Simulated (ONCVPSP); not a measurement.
# beryllium (Be): ONCV pseudisation with PBE, scalar-relativistic reference atom.

* Element: beryllium (Be)
* Generator: ONCVPSP 4.0.1
* Type: optimised norm-conserving Vanderbilt (ONCV)
* Functional: PBE
* Relativity: scalar-relativistic
* Frozen core: [He]
* Valence charge: 2
* Reference configuration: 2s1 (charge +1)
* Partial waves: 2s: rc 1.30 bohr, ncon 4, nbas 8, qcut 6.2 1/bohr, 2 projectors, debl 0.7 Ha; p scattering state at 0.04 Ha: rc 1.10 bohr, ncon 3, nbas 8, qcut 6.3 1/bohr, 2 projectors, debl 2.6 Ha; d scattering state at 0.14 Ha: rc 0.95 bohr, ncon 4, nbas 8, qcut 9.3 1/bohr, 1 projector
* Local potential: polynomial inside 0.65 bohr (lpopt 5, dvloc0 2 Ha)
* Core correction: polynomial model core, fcfact 0.25

Question: Does the generator finish with these settings?

Answer: No. ONCVPSP 4.0.1 stopped with "ERROR pspot: first pseudo wave function has node, program will stop": the optimised pseudo-wave of the first projector has a node, so the radial equation cannot be inverted for a potential. It happened in the s channel.

The ONCVPSP run behind this lasted 0.19 s of wall time on one thread (processor not recorded).
